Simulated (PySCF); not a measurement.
C₂H₂N₃, SMILES C1[N]N=CN=1 (connectivity only; charge and spin as stated), charge -1, multiplicity 1.

Coordinates come from a PBE0-D3(BJ)/def2-SVPD optimisation. The spin state was assumed, not searched. The isomer is the one that the SMILES or the coordinates give; other isomers of the formula were not compared.

Two levels are set side by side: PBE/def2-SVPD (PySCF) and M06-2X/def2-SVPD (PySCF). Same geometry, gas phase. Differences are taken from unrounded values.

```tsv
quantity	M06-2X	PBE	PBE minus M06-2X
orbital gap (eV)	8.19	5.01	-3.18
highest occupied level (eV)	-2.60	-0.10	2.50
lowest empty level (eV)	5.59	4.91	-0.69
mean polarisability (bohr³)	47.1	50.1	3.0
```

Without exact exchange PBE keeps part of each electron's self-repulsion, which lifts occupied levels and narrows the gap. Loosely held outer electrons make PBE densities more polarisable. Differences between two approximate levels are no errors against the true value.

Rough cost on one machine, each run with all the roots and properties that it gave: M06-2X against PBE about 4 times.
